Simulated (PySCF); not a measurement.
C₄H₇ClSi, SMILES [SiH3][C@@H]1C=C(C1)Cl.

Coordinates come from a B3LYP-D3(BJ)/def2-SVP optimisation. The structure was generated by enumeration; whether it is a known compound was not checked.

Two levels are set side by side: PBE/def2-TZVP (PySCF) and ωB97X/def2-TZVP (PySCF). Same geometry, gas phase. Differences are taken from unrounded values.

```
quantity                       PBE
---------------------------  -----
orbital gap (eV)              4.81
highest occupied level (eV)  -5.91
lowest empty level (eV)      -1.10
dipole moment (D)             1.23
mean polarisability (bohr³)   88.7
```

Q: These are the PBE values. What does ωB97X give? (Estimate from the structure and the level; the computed values follow.)

A: 
```json
[
 {"quantity": "orbital gap (eV)", "ωB97X": "11.29", "PBE minus ωB97X": "-6.49"},
 {"quantity": "highest occupied level (eV)", "ωB97X": "-9.28", "PBE minus ωB97X": "3.37"},
 {"quantity": "lowest empty level (eV)", "ωB97X": "2.01", "PBE minus ωB97X": "-3.12"},
 {"quantity": "dipole moment (D)", "ωB97X": "1.38", "PBE minus ωB97X": "-0.15"},
 {"quantity": "mean polarisability (bohr³)", "ωB97X": "84.1", "PBE minus ωB97X": "4.6"}
]
```

Without exact exchange PBE keeps part of each electron's self-repulsion, which lifts occupied levels and narrows the gap. PBE's more diffuse valence density responds more strongly to a field. Differences between two approximate levels are no errors against the true value.

Rough cost on one machine, each run with all the roots and properties that it gave: ωB97X against PBE within a factor of 2.
